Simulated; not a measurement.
The mean radii <r> (bohr) of the occupied orbitals of an atom or ion are listed with their occupations. Method: non-relativistic Kohn-Sham, PBE, spin-polarised, spherical densities, point nucleus; computed with a radial shooting solver on a logarithmic mesh with Libxc functionals.

orbital  occ.      <r>
1s up       1  0.01640
1s down     1  0.01640
2s up       1  0.06670
2s down     1  0.06680
2p up       2  0.05598

Name the element and its charge. Open shells, if any, are filled with parallel spins first.

Answer. Z = 92, uranium, charge +86: U86+ in [He] 2s2 2p2. The 1s radius gives Z: for a bare nucleus <r> = 1.5/Z, 0.0163 bohr for Z = 92, and screening makes it slightly larger (0.01640 here). The occupations add up to 6, and the charge is Z minus that.

Run time: the calculation behind this took 0.05 s of wall time on one thread (processor not recorded).
